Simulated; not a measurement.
Reaction (redistribution): `FC1O[SiH2]1` + `CO[Si](O)(O)O[SiH3]` → `F[C@H]1O[Si@H]1[SiH3]` + `CO[Si](O)(O)O`

Gas-phase electronic energies from the program, PBE0-D4/def2-TZVP geometries. CCSD(T)/CBS adds triple-zeta CCSD(T) − MP2 to the extrapolated MP2 energy (def2 sets, frozen cores). Functionals use def2-TZVPP. Each species was taken in one conformer, which may not be the lowest.

Problem. Is it downhill or uphill in electronic energy at CCSD(T)/CBS, and by how much? (Best estimate.)

Solution. The program gave: Uphill: ΔE = +105.4 kJ/mol.

Problem. What do these levels give: PBE-D4, r2SCAN-D4, PBE0-D4, HF/def2-TZVPP, HF/def2-QZVPP, SCS-MP2/def2-QZVPP? (An estimate is asked.)

Solution. The calculation gave: PBE-D4 76.9, r2SCAN-D4 96.7, PBE0-D4 87.4, HF/def2-TZVPP 135.5, HF/def2-QZVPP 138.1, SCS-MP2/def2-QZVPP 118.3 kJ/mol.

Largest T1 diagnostic among the species: 0.016.

From PBE to PBE0 (25 % exact exchange), in def2-TZVPP and without D4, ΔE moves by +10.6 kJ/mol. In def2-TZVPP, CCSD(T) changes the Hartree–Fock value by −29.3 kJ/mol (the triples alone add −4.5 kJ/mol) and MP2 changes it by −22.8 kJ/mol.

Wall times of runs on species here: PBE0-D4/def2-TZVP vibrational analysis (2 runs), 78 s to 3.2 min each. They ran on 2 to 4 threads of Arm Neoverse V1 or Arm Neoverse V2. Shared hosts; development build.
